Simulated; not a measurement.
Reaction (redistribution): `COB(N)OC` + `[NH2][SnH]([F])[Cl]` → `COB(N)N` + `C[O][SnH]([F])[Cl]`

Program: an electronic-structure code. Geometries: PBE0-D4/def2-TZVP. ΔE: electronic, gas phase. CCSD(T)/CBS is the MP2 limit (def2-TZVPP, def2-QZVPP) plus CCSD(T) − MP2 in def2-TZVPP, frozen cores. DFT in def2-TZVPP. B3LYP here is the variant with VWN-RPA as its local correlation; programs differ in this. def2 core potentials past Kr. For Sn outer-core shells are correlated without core-valence functions, which leaves a few kJ/mol of doubt a bond. One conformer a species, not always the lowest.

Is it downhill or uphill in electronic energy at CCSD(T)/CBS, and by how much? (An estimate is asked.)

The program gave: Uphill: ΔE = +4.1 kcal/mol.

What do these levels give: PBE-D4, BHLYP-D4, ωB97X-V, PBE-QIDH, revPBE, B3LYP, r2SCANh, HF/def2-SVP, CCSD/def2-SVP, MP2/def2-QZVPP, SCS-MP2/def2-QZVPP, MP2/CBS(def2)? (An estimate is asked.)

The program gave: PBE-D4 3.8, BHLYP-D4 4.8, ωB97X-V 4.4, PBE-QIDH 4.9, revPBE 3.6, B3LYP 4.3, r2SCANh 4.4, HF/def2-SVP 6.3, CCSD/def2-SVP 6.0, MP2/def2-QZVPP 4.1, SCS-MP2/def2-QZVPP 4.2, MP2/CBS(def2) 3.8 kcal/mol.

What do rigid-rotor, harmonic-oscillator terms from PBE0-D4/def2-TZVP frequencies (298.15 K, 1 bar) make of the CCSD(T)/CBS value? (An estimate is asked.)

The calculation gave: ΔZPE = -0.2 kcal/mol, ΔH = +4.1 kcal/mol, ΔS = 5 J/(mol·K), ΔG = +3.8 kcal/mol.

Largest T1 diagnostic among the species: 0.014.

Leaving LDA and LC-ωPBE aside and taking each functional with its dispersion term where it has one, the values, not all of them listed here, spread over 1.4 kcal/mol, from BLYP-D4 to PBE-QIDH. LDA lies +0.8 kcal/mol from PBE without D4. From PBE to PBE0 (25 % exact exchange), in def2-TZVPP and without D4, ΔE moves by +0.8 kcal/mol. At CCSD(T), def2-SVP lies +1.9 kcal/mol from the extrapolated value and def2-TZVPP +1.2 kcal/mol.

Wall times of runs on species here (7 to 14 atoms): BLYP-D4/def2-TZVPP single point (4 runs), 1.6 to 2.4 s each; PBE-D4/def2-TZVPP single point (4 runs), 1.9 to 2.8 s each; BHLYP-D4/def2-TZVPP single point (4 runs), 2 to 3.8 s each; wB97X-V/def2-TZVPP single point (4 runs), 5.5 to 10 s each; PBE0-D4/def2-TZVP relaxation (4 runs), 20 to 83 s each; CCSD(T)/def2-TZVPP single point (4 runs), 2.3 to 4.2 min each. They ran on 2 to 8 threads of Arm Neoverse V1 or Arm Neoverse V2 (where recorded). Some hosts were shared, so the times are rough. The program was a development build.
